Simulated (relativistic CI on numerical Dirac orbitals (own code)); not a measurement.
Slater and spin-orbit integrals, Bh⁶⁶⁺

Method of calculation: Dirac-Coulomb-Breit CI, KLI orbitals optimised for each configuration, model QED (radiative potential, 1s self-energy scaled to tabulated hydrogen-like ionisation energies), unscaled Slater integrals (own radial code, finite nucleus).

Slater integrals F^k, G^k are unscaled and averaged over j, outside the closed core [Ar] 3d10; ζ comes from projecting the Hamiltonian with its Breit term on Σ l·s of the shell.

- 4s²4p⁶4d⁵: F^2(4d,4d) = 396070, F^4(4d,4d) = 269760, ζ(4d) = 402860 cm⁻¹; <r>(4d) = 0.2501, <r^2>(4d) = 0.07175 (bohr units).
- 4s²4p⁶4d⁴4f: F^2(4d,4d) = 395890, F^4(4d,4d) = 269630, ζ(4d) = 402530, F^2(4d,4f) = 401610, F^4(4d,4f) = 259580, G^1(4d,4f) = 380720, G^3(4d,4f) = 271460, G^5(4d,4f) = 202220, ζ(4f) = 89927 cm⁻¹; <r>(4d) = 0.2503, <r^2>(4d) = 0.07184, <r>(4f) = 0.2282, <r^2>(4f) = 0.05863 (bohr units).
- 4s²4p⁵4d⁶: ζ(4p) = 3.6753e+06, F^2(4d,4d) = 396030, F^4(4d,4d) = 269730, F^2(4p,4d) = 395210, G^1(4p,4d) = 482800, G^3(4p,4d) = 309490, ζ(4d) = 402150 cm⁻¹; <r>(4p) = 0.248, <r^2>(4p) = 0.07018, <r>(4d) = 0.2501, <r^2>(4d) = 0.07176 (bohr units).

(1) Give the Racah parameters of the d shell in 4s²4p⁶4d⁵.

Averages of the first 9 configurations, taken without configuration mixing, which lowers the lowest level and can move excited configurations by several eV; other configurations of the list can lie among them:

```tsv
Configuration	Parity	States	Average energy above the lowest level (eV)
4s²4p⁶4d⁵	even	252	253.1
4s²4p⁶4d⁴4f	odd	2940	677.0
4s²4p⁵4d⁶	odd	1260	870.4
4s4p⁶4d⁵4f	odd	7056	1969.2
4p⁶4d⁷	even	120	2853.4
4p⁵4d⁸	odd	270	3465.9
4s²4p⁶4d³5s²	even	120	2835.3
4s²4p⁶4d²4f5s²	odd	630	3257.0
4s4p⁶4d³4f5s²	odd	3360	4552.2
```

Results:

(1) B = F²/49 − 5F⁴/441 = 5025 cm⁻¹ and C = 35F⁴/441 = 21409 cm⁻¹.

Cost: the run behind this took 1.6 s of wall time on one thread of AMD EPYC 7R43 (Zen 3). The host was shared with other jobs, which can slow a run.
